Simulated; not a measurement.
Reactions of `[OH][Ge]([OH])([SiH3])[GeH3]`.

Program: an electronic-structure code. Geometries: PBE0-D4/def2-TZVP. ΔE: electronic, gas phase. CBS: MP2 limit from def2 TZ/QZ plus the TZ coupled-cluster correction, frozen cores. This one scheme is used for every species. Functionals use def2-TZVPP. B3LYP here is the variant with VWN-RPA as its local correlation; programs differ in this. def2 core potentials past Kr. For Ge, Sn outer-core shells are correlated without core-valence functions, which leaves a few kJ/mol of doubt a bond. Scalar relativity is left out up to krypton. One conformer a species, not always the lowest.

| reaction | r2SCAN-D4 (kcal/mol) | B3LYP-D4 (kcal/mol) | B2PLYP (kcal/mol) | CCSD(T)/CBS(def2) (kcal/mol) |
| --- | --- | --- | --- | --- |
| `[OH][Ge]([OH])([SiH3])[GeH3]` + `[SiH3][SiH2]S` → `[SiH3][SiH2][S][GeH3]` + `[OH][GeH]([OH])[SiH3]` | -4.3 | -3.7 | -4.0 | -4.6 |
| `[OH][Ge]([OH])([SiH3])[GeH3]` + `F[SiH]1CO1` → `F[Si@@H]1O[C@H]1[SiH3]` + `[OH][GeH]([OH])[GeH3]` | 4.8 | 4.8 | 3.9 | 4.0 |
| `[OH][Ge]([OH])([SiH3])[GeH3]` + `[CH3][GeH]([Cl])[Cl]` → `[Cl][GeH]([Cl])[GeH3]` + `[CH3][Ge]([OH])([OH])[SiH3]` | -1.0 | -1.2 | -1.2 | -1.2 |
| `[OH][Ge]([OH])([SiH3])[GeH3]` + `C=C[SiH2]S` → `C=C[SiH2][S][GeH3]` + `[OH][GeH]([OH])[SiH3]` | -4.2 | -3.5 | -3.5 | -4.6 |
| `[OH][Ge]([OH])([SiH3])[GeH3]` + `CB[SiH2][AlH2]` → `[OH][GeH]([OH])[GeH3]` + `[AlH2][SiH2]BC[SiH3]` | 1.1 | 1.6 | 0.7 | 0.2 |
| `[OH][Ge]([OH])([SiH3])[GeH3]` + `BO` → `B[O][GeH3]` + `[OH][GeH]([OH])[SiH3]` | 3.2 | 3.4 | 1.5 | 2.9 |
| `[OH][Ge]([OH])([SiH3])[GeH3]` + `[SnH4]` → `[GeH3][SnH3]` + `[OH][GeH]([OH])[SiH3]` | -3.2 | -2.5 | -3.5 | -4.3 |
| `[OH][Ge]([OH])([SiH3])[GeH3]` + `[F][SnH]([Cl])[Cl]` → `[F][SnH]([Cl])[GeH3]` + `[OH][Ge]([OH])([SiH3])[Cl]` | -9.1 | -9.4 | -9.4 | -8.6 |
| `[OH][Ge]([OH])([SiH3])[GeH3]` + `[OH][GeH2][OH]` → `[OH][GeH2][O][SiH3]` + `[OH][GeH]([OH])[GeH3]` | -19.6 | -20.4 | -22.0 | -21.0 |
| `[OH][Ge]([OH])([SiH3])[GeH3]` + `[CH3][AlH][CH3]` → `[CH3][Ge]([OH])([OH])[SiH3]` + `[CH3][AlH][GeH3]` | -0.4 | 0.4 | -0.4 | -1.5 |

Largest T1 diagnostic: 0.014, for `[AlH2][SiH2]BC[SiH3]`.

Wall-clock times of runs on species here (5 to 15 atoms): PBE0-D4/def2-TZVPP single point (25 runs), 0.6 to 7 s each on 2 to 4 threads, plus one NVIDIA H100 GPU for 3 of the runs; PBE0-D4/def2-TZVP vibrational analysis (19 runs), 13 s to 4.4 min each on 2 to 4 threads, plus one NVIDIA H100 GPU for one of the runs. They ran on various AMD EPYC, Arm Neoverse and Intel Xeon processors (where recorded). Some hosts and some GPUs were shared, so the times are rough. The program was a development build.
